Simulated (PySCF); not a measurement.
The aim was a calculation of CaF2 (SMILES [F][Ca][F]), singlet, at a GFN2-xTB geometry (such geometries of metal compounds can be far from the true shape) with PBE0/6-311G** in PySCF.

Here is a job for PySCF.
```python
from pyscf import gto, scf, dft

mol = gto.Mole()
mol.atom = '''
    Ca    0.48463727   -0.07969732   -0.18176975
    F    -0.72534756    1.23563849   -0.79918929
    F    -0.35162414   -1.05853334    1.20312207
'''
mol.basis = '6-311g**'
mol.verbose = 4
mol.spin = 2
mol.build()

mf = dft.UKS(mol)
mf.xc = 'pbe0'
mf.kernel()
```

The log (banner, timings and long lists left out):

```
PySCF version 2.14.0

[INPUT] verbose = 4
[INPUT] num. atoms = 3
[INPUT] num. electrons = 38
[INPUT] charge = 0
[INPUT] spin (= nelec alpha-beta = 2S) = 2
[INPUT] symmetry False subgroup None
[INPUT] Mole.unit = angstrom
[INPUT] Symbol           X                Y                Z      unit          X                Y                Z       unit  Magmom
[INPUT]  1 Ca     0.484637270000  -0.079697320000  -0.181769750000 AA    0.915831710057  -0.150606107662  -0.343495045231 Bohr   0.0
[INPUT]  2 F     -0.725347560000   1.235638490000  -0.799189290000 AA   -1.370708233522   2.335018335071  -1.510248879786 Bohr   0.0
[INPUT]  3 F     -0.351624140000  -1.058533340000   1.203122070000 AA   -0.664473323386  -2.000338106321   2.273571206720 Bohr   0.0

nuclear repulsion = 114.720898336515
number of shells = 33
number of NR pGTOs = 129
number of NR cGTOs = 75
basis = 6-311g**
ecp = {}

******** <class 'pyscf.dft.uks.UKS'> ********
method = UKS
initial guess = minao
damping factor = 0
level_shift factor = 0
DIIS = <class 'pyscf.scf.diis.CDIIS'>
diis_start_cycle = 1
diis_space = 8
diis_damp = 0
SCF conv_tol = 1e-09
SCF conv_tol_grad = None
SCF max_cycles = 50
direct_scf = True
direct_scf_tol = 1e-13
number electrons alpha = 20  beta = 18
XC library pyscf.dft.libxc version 7.1.2
    S. Lehtola, C. Steigemann, M. J. T. Oliveira, and M. A. L. Marques,  SoftwareX 7, 1–5 (2018)
XC functionals = pbe0
    C. Adamo and V. Barone,  J. Chem. Phys. 110, 6158 (1999)
    M. Ernzerhof and G. E. Scuseria,  J. Chem. Phys. 110, 5029 (1999)
radial grids:
    Treutler-Ahlrichs [JCP 102, 346 (1995); DOI:10.1063/1.469408] (M4) radial grids

becke partition: Becke, JCP 88, 2547 (1988); DOI:10.1063/1.454033
pruning grids: <function nwchem_prune>
grids dens level: 3
symmetrized grids: False
atomic radii adjust function: <function treutler_atomic_radii_adjust>
small_rho_cutoff = 0
Set gradient conv threshold to 3.16228e-05
tot grids = 48952
init E= -876.796142660763

cycle= 1 E= -876.820768168977  delta_E= -0.0246  |g|= 0.387  |ddm|= 1.26

cycle= 2 E= -876.795953492498  delta_E= 0.0248  |g|= 0.484  |ddm|= 0.476

cycle= 3 E= -876.865847385376  delta_E= -0.0699  |g|= 0.0336  |ddm|= 0.254

cycle= 4 E= -876.866415398794  delta_E= -0.000568  |g|= 0.0133  |ddm|= 0.0418

cycle= 5 E= -876.866047434083  delta_E= 0.000368  |g|= 0.0362  |ddm|= 0.0307

cycle= 6 E= -876.866594480193  delta_E= -0.000547  |g|= 0.00656  |ddm|= 0.0249

cycle= 7 E= -876.866719232656  delta_E= -0.000125  |g|= 0.00347  |ddm|= 0.017

cycle= 8 E= -876.86690907495  delta_E= -0.00019  |g|= 0.00246  |ddm|= 0.0342

cycle= 9 E= -876.867069597244  delta_E= -0.000161  |g|= 0.00133  |ddm|= 0.0531

cycle= 10 E= -876.867083300505  delta_E= -1.37e-05  |g|= 0.00066  |ddm|= 0.0114

cycle= 11 E= -876.867089216919  delta_E= -5.92e-06  |g|= 0.000142  |ddm|= 0.0122

cycle= 12 E= -876.867089334003  delta_E= -1.17e-07  |g|= 5.61e-05  |ddm|= 0.00187

cycle= 13 E= -876.867089335916  delta_E= -1.91e-09  |g|= 1.68e-05  |ddm|= 0.000112

cycle= 14 E= -876.867089336061  delta_E= -1.45e-10  |g|= 6.77e-06  |ddm|= 2.28e-05

Extra cycle  E= -876.867089336031  delta_E= 3e-11  |g|= 1.14e-05  |ddm|= 1.13e-05
converged SCF energy = -876.867089336031  <S^2> = 2.0089429  2S+1 = 3.005956
```

Task: Diagnose this run.

Result: The spin was typed as 2, another state of the same parity. The run ends without an error, but with the wrong result: -876.86709 Eh against -877.08599 Eh for the correct input (137.4 kcal/mol). Signs: electrons (alpha, beta) 20, 18 in place of 19, 19; <S^2> 2.01 in place of 0.00. Mend: spin=0.
```diff
 mol.basis = '6-311g**'
-mol.spin = 2
 mol.build()
-mf = dft.UKS(mol)
+mf = dft.RKS(mol)
 mf.xc = 'pbe0'
```
